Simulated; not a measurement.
Reactions of `C[Se][SiH2]Cl`.

Computed with an electronic-structure code on PBE0-D4/def2-TZVP structures; ΔE is electronic, products minus reactants. CCSD(T)/CBS is the MP2 limit (def2-TZVPP, def2-QZVPP) plus CCSD(T) − MP2 in def2-TZVPP, frozen cores. This one scheme is used for every species. Functionals use def2-TZVPP. For Se outer-core shells are correlated without core-valence functions, which leaves a few kJ/mol of doubt a bond. Scalar relativity is left out up to krypton. Each species was taken in one conformer, which may not be the lowest.

```csv
reaction,B2PLYP (kJ/mol),CCSD(T)/CBS(def2) (kJ/mol)
`C[Se][SiH2]Cl` + H₂ → `C[SeH]` + `[SiH3]Cl`,40,51
`C[Se][SiH2]Cl` + `[SiH3][SeH]` → `C[Se][Se][SiH3]` + `[SiH3]Cl`,46,49
`C[Se][SiH2]Cl` + BH₃ → `B[Se][SiH2]Cl` + CH₄,-145,-145
`C[Se][SiH2]Cl` + H₂ → `C[Se][SiH3]` + HCl,77,82
`C[Se][SiH2]Cl` + H₂S → `C[Se][SiH2]S` + HCl,37,34
`C[Se][SiH2]Cl` + CH₃OH → `CO[SiH2][Se]C` + HCl,1,1
```

Largest T1 diagnostic: 0.012, for `B[Se][SiH2]Cl`.

Wall times of runs on species here: PBE0-D4/def2-TZVP vibrational analysis (12 runs), 0.15 s to 4 min each. They ran on 2 to 4 threads (processor not recorded). Development build of the program.
